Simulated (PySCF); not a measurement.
PySCF was given this input:
```python
from pyscf import gto, scf, dft

mol = gto.M(
    atom='''
C    -0.000000   -0.000000   -1.106311
S     0.000000    0.000000    0.414867
''',
    basis='def2-svp',
    charge=0,
    spin=0,
    verbose=4,
)

mf = dft.RKS(mol)
mf.xc = 'camb3lyp'
mf.kernel()
```

Task: What does this run give for the HOMO-LUMO gap, Mulliken (on the basis functions themselves) charges in atom order, HOMO energy?

Result: 
```yaml
HOMO-LUMO gap: 9.44 eV
Mulliken (on the basis functions themselves) charges in atom order: C1 -0.10, S2 0.10
HOMO energy: -10.20 eV
```
